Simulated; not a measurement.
Al, charge -1, triplet (a gas-phase anion, which may not be bound at this level).

The input:
Input:
```yaml
crystal:
  periodic: [false, false, false]
  atoms:
    - {symbol: Al, position_ang: [0.00000000, 0.00000000, 0.00000000]}
basis:
  gaussian:
    orbitals: 6-31G*
hamiltonian:
  xc: {name: wB97X}
total_charge: -1
magnetization: {spin_polarized: true, initial_magnetization: 2}
```

Problem. What is the computed total energy (WB97X/6-31G*)?

Solution. -242.3335 Eh

Problem. Predict the number of basis functions from WB97X/6-31G*.

Solution. 19

Problem. What <S^2> does WB97X/6-31G* give?

Solution. 2.002

A gas-phase anion may not be bound at this level; its values then depend on the basis.
